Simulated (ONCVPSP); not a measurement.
# Pseudopotential generation for thorium (Th): ONCV, PBEsol, scalar-relativistic.

* Element: thorium
* Generator: ONCVPSP 4.0.1
* Type: optimised norm-conserving Vanderbilt (ONCV)
* Functional: PBEsol
* Relativity: scalar-relativistic
* Frozen core: [Xe] 4f14 5d10
* Valence charge: 12
* Reference configuration: 6s2 6p6 6d2.5 7s1.5
* Partial waves: 6s+7s: rc 2.55 bohr, ncon 4, nbas 8, qcut 5.7 1/bohr, 2 projectors; 6p: rc 2.45 bohr, ncon 3, nbas 7, qcut 6.2 1/bohr, 2 projectors, debl 1.8 Ha; 6d: rc 3.90 bohr, ncon 4, nbas 8, qcut 4.9 1/bohr, 2 projectors, debl 2.1 Ha; f scattering state at 0.07 Ha: rc 2.45 bohr, ncon 4, nbas 8, qcut 5 1/bohr, 3 projectors, debl 2.8 Ha
* Local potential: polynomial inside 2.25 bohr (lpopt 5, dvloc0 2 Ha)
* Core correction: polynomial model core, fcfact 0.45

In the f channel the program set the typed energies aside and used -0.123, 2.677, 5.477 Ha.

Poles of the logarithmic derivatives, all-electron (AE) and pseudo (PS). s: poles at -1.5, 2.6 (AE) and -1.5, 2.6 (PS) Ha. p: poles at -0.4, 4.4 (AE) and -0.4, 4.3 (PS) Ha. d: poles at 0.1, 1.6, 4.1 (AE) and 0.1, 1.6, 3.9 (PS) Ha. f: poles at 0.1, 3.3 (AE) and 0.1, 3.3 (PS) Ha. Test radii: s 2.59, p 2.49, d 3.96, f 2.49 bohr.

- Cutoffs needed: 11 Ha and 14 Ha (the cutoffs (Ha) at which the residual kinetic energy of the hardest occupied pseudo-wave falls to 1 and 0.1 mHa per electron) The cutoffs count occupied waves only; projector 2 of the f channel, the hardest unoccupied one, needs 56 Ha at the loose tolerance.
- Ghost test: no bound ghost flagged; no localised positive-energy state flagged
- Largest excitation error: -165 meV (all-electron minus pseudo) for 6s1 6p6 6d2 7s2, out of 4 test configurations
- rms error of d²Exc/dni dnj: 4.27 mHa without and 0.82 mHa with the model core

Cost: the ONCVPSP run behind this took 5.3 s on one thread (processor not recorded).
